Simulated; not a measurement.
CH₅FN₂Si, SMILES `N[Si]1(F)CN1`, one more setting.

```yaml
crystal:
  periodic: [false, false, false]
  atoms:
    - {symbol: N, position_ang: [-1.405811, 0.994006, 0.642985]}
    - {symbol: Si, position_ang: [0.055083, 0.512126, -0.027869]}
    - {symbol: F, position_ang: [0.587999, 1.883891, -0.579286]}
    - {symbol: C, position_ang: [0.597640, -1.041364, -0.847991]}
    - {symbol: N, position_ang: [0.846933, -0.665545, 0.631548]}
    - {symbol: H, position_ang: [-2.023379, 0.379213, 1.219697]}
    - {symbol: H, position_ang: [-1.927096, 1.871125, 0.383351]}
    - {symbol: H, position_ang: [0.013352, -1.940377, -0.956155]}
    - {symbol: H, position_ang: [1.431471, -0.916087, -1.519570]}
    - {symbol: H, position_ang: [1.780490, -0.957943, 1.065986]}
basis:
  gaussian: {orbitals: def2-mTZVP}
hamiltonian: {xc: {name: r2SCAN0}, dispersion: d3bj}
scf: {lower_state_search: full}
output: {forces: true}
```

```sh
$ dft run in.yaml --threads 4 --pin off --events-out ev --progress --plain --max-ram 10444MiB
```

Output, abridged:

```
Warning: the engine holds no damping parameters fitted to this dispersion correction and functional, so the run takes those fitted to r2scan0 beside the three-body term, which d3bj leaves out (hamiltonian.dispersion, under Limitations)
Functional definition: r2SCAN0
993 factors; integrals over basis functions are off by at most 1.1e-3 eV
mean field evaluation 1: about -14680.1067 eV, gradient 7.8e1 eV
mean field evaluation 2: about -14680.2255 eV, gradient 7.8e1 eV
mean field evaluation 4: about -14691.4321 eV, gradient 8.7e0 eV
mean field evaluation 8: about -14691.6062 eV, gradient 4.5e-1 eV
mean field evaluation 16: about -14691.6066 eV, gradient 3.3e-4 eV
mean field -14691.60657812 eV, -539.9065834172 hartree, gradient 6.8e-6 eV, S^2 0.000000; 0 other end points of the search recorded, 0 dependent functions left out
reference -14691.60658699 eV, -539.9065837431 hartree; 24, 24 occupied and 89, 89 virtual orbitals, 993 factors
Total energy: -14691.66722001 eV, -539.9088119655 hartree
Atom 0 at    -1.405811     0.994006     0.642985 Å, force    -2.558475     0.643358     0.819090 eV/Å
Atom 1 at     0.055083     0.512126    -0.027869 Å, force    -2.939337     2.068955    -1.736727 eV/Å
Atom 2 at     0.587999     1.883891    -0.579286 Å, force     0.699700     0.600293    -0.382759 eV/Å
Atom 3 at     0.597640    -1.041364    -0.847991 Å, force    -0.692211     1.128712     0.730501 eV/Å
Atom 4 at     0.846933    -0.665545     0.631548 Å, force     5.097804    -3.966748     2.166926 eV/Å
Atom 5 at    -2.023379     0.379213     1.219697 Å, force     1.158614     0.852552    -0.976147 eV/Å
Atom 6 at    -1.927096     1.871125     0.383351 Å, force     1.188609    -1.605262     0.350874 eV/Å
Atom 7 at     0.013352    -1.940377    -0.956155 Å, force     0.057789    -0.133664    -0.161237 eV/Å
Atom 8 at     1.431471    -0.916087    -1.519570 Å, force     0.322201    -0.323661    -0.057155 eV/Å
Atom 9 at     1.780490    -0.957943     1.065986 Å, force    -2.334693     0.735465    -0.753366 eV/Å
Dipole moment:    -0.144951    -0.117655     0.143573 e Å
```

Run time 1.7 s (4 threads of an Intel Xeon 6975P-C on a shared host); peak host memory 0.24 GiB.
